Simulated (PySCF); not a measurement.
C2H2Cl, doublet, at a GFN2-xTB geometry. Base run: DF-M062X/aug-cc-pVTZ (PySCF).

The PySCF input:
```python
from pyscf import gto, scf, dft
import numpy

mol = gto.M(
    atom='''
C    -0.158121    0.849492    0.000224
C     0.972593    1.428190    0.015354
Cl   -0.339905   -0.957409   -0.006518
H    -1.134124    1.300848   -0.010446
H     2.025674    1.309009    0.027792
''',
    basis='aug-cc-pvtz',
    charge=0,
    spin=1,
    verbose=4,
)
print('smallest overlap eigenvalue', numpy.linalg.eigvalsh(mol.intor('int1e_ovlp'))[0])

mf = dft.UKS(mol)
mf.xc = 'm062x'
mf = mf.density_fit(auxbasis='def2-universal-jkfit')
mf.kernel()
mf.analyze()
```

The base run was repeated with changes; each row names its change, and settings that it needs were set with it.

| change | ΔE vs base (mEh) | basis functions | orbitals kept | dipole (D) | SCF cycles | outcome |
|---|---|---|---|---|---|---|
| base | 0.000 | 188 | 188 | 1.41 | 13 | converged |
| remove_linear_dep_ threshold = 1e-8 | 0.000 | 188 | 188 | 1.41 | 13 | converged |
| remove_linear_dep_ threshold = 1e-2 | - | 188 | - | - | 50 | not converged |
| remove_linear_dep_ threshold = 1e-4 | - | 188 | - | - | 50 | not converged |
| cart = on | -2.242 | 219 | 219 | 1.41 | 13 | converged |
| remove_linear_dep_ threshold = 1e-5 | 0.000 | 188 | 188 | 1.41 | 13 | converged |
| remove_linear_dep_ threshold = 1e-6 | 0.000 | 188 | 188 | 1.41 | 13 | converged |
| remove_linear_dep_ threshold = 1e-3 | - | 188 | - | - | 50 | not converged |

Open shells are given as the SCF converged; they aren't shown to be the lowest states, and a large step between rows can be another state.
